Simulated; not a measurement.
Exchange energies: the exact (Fock) value of the Kohn-Sham orbitals and density-functional approximations, as 100 (|E| - |E exact|)/|E exact|, negative where the magnitude is too small. Species: Xe [Xe]; Og [Rn] 5f14 6d10 7s2 7p6; In3+ [Kr] 4d10; Ne [Ne]. Calculated with a radial shooting solver on a logarithmic mesh with Libxc functionals: non-relativistic Kohn-Sham, r2SCAN, spin-polarised, spherical densities, point nucleus; meta-GGA in the generalised Kohn-Sham scheme. Every spin shell is full or empty, so the densities are truly spherical. Functionals are evaluated on that one density, not self-consistently.

| functional | Xe | Og | In3+ | Ne |
|---|---|---|---|---|
| exact (hartree) | -179.064 | -645.786 | -153.222 | -12.0746 |
| LDA | -4.74 | -3.23 | -4.96 | -8.77 |
| PBE | -0.46 | -0.37 | -0.48 | -0.21 |
| revPBE | -0.33 | -0.31 | -0.33 | +0.36 |
| RPBE | -0.28 | -0.28 | -0.28 | +0.55 |
| PW91 | -0.04 | -0.01 | -0.07 | +0.19 |
| SOGGA | -2.25 | -1.58 | -2.35 | -3.61 |
| B86b | -0.04 | -0.07 | -0.06 | +0.48 |
| r2SCAN | -0.13 | -0.30 | -0.11 | +0.38 |

Run times: 4 timed runs behind this took 0.17 to 0.53 s of wall time each, on one thread (processor not recorded).
